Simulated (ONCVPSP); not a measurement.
## tellurium ONCV: all-electron and pseudo phase curves

```json
{"Element": "tellurium (Te)", "Generator": "ONCVPSP 4.0.1", "Type": "optimised norm-conserving Vanderbilt (ONCV)", "Functional": "PBEsol", "Relativity": "scalar-relativistic", "Frozen core": "[Kr]", "Valence charge": "16", "Reference configuration": "4d10 5s2 5p4", "Partial waves": "5s: rc 1.50 bohr, ncon 3, nbas 7, qcut 4.1 1/bohr, 3 projectors, debl 4 Ha; 5p: rc 2.20 bohr, ncon 4, nbas 8, qcut 3.4 1/bohr, 2 projectors, debl 1 Ha; 4d: rc 1.15 bohr, ncon 5, nbas 10, qcut 11 1/bohr, 1 projector", "Local potential": "polynomial inside 1.05 bohr (lpopt 5, dvloc0 0 Ha)", "Core correction": "Teter function, fcfact 5.75, rcfact 1.05"}
```

The phase is arctan(r·R′/R) of the radial function R(r), unwrapped; energies in Ha, scanned from -3 to 5 Ha. A pole is an energy at which the radial function vanishes at the test radius. The pseudo phase is shifted by a multiple of π to meet the all-electron one at the reference energy, and phase errors are pseudo minus all-electron; the curves can meet again beyond the range given. Levels narrower than the energy grid can be missing from the lists of poles.

**Question.** For each channel, where are the poles, and over which energies does the pseudopotential scatter like the atom?

**Answer.**

| channel | radius (bohr) | reference energy (Ha) | poles, all-electron | poles, pseudo | unbroken range about the reference energy with phases within 0.05 rad | phase error 1 Ha above the reference energy (rad) |
| --- | --- | --- | --- | --- | --- | --- |
| s | 1.52 | -0.56 | none | none | the whole range | +0.000 |
| p | 2.23 | -0.22 | 1.33 | -0.79, 1.33 | -0.8 to 3.3 | +0.000 |
| d | 1.17 | -1.53 | 0.83 | 0.83 | the whole range | -0.000 |

Note: ghosts flagged at negative energy: s at -120.0 eV, p at -21.4 eV; GHOST(+) flags only above 600 eV. A true bound ghost makes a file unfit for plane-wave use.

Phases in the s channel:

```tsv
E (Ha)	all-electron	pseudo
-2.98	1.149	1.164
-2.54	1.076	1.084
-2.10	0.972	0.977
-1.66	0.817	0.820
-1.22	0.571	0.572
-0.78	0.185	0.185
-0.34	-0.300	-0.300
0.10	-0.710	-0.710
0.54	-0.977	-0.976
0.98	-1.143	-1.143
1.42	-1.252	-1.252
1.86	-1.328	-1.328
2.30	-1.385	-1.385
2.74	-1.428	-1.428
3.18	-1.463	-1.463
3.62	-1.493	-1.493
4.06	-1.518	-1.518
4.50	-1.541	-1.541
4.94	-1.561	-1.561
```

Run time: the ONCVPSP run behind this took 7.8 s of wall time on one thread (processor not recorded).
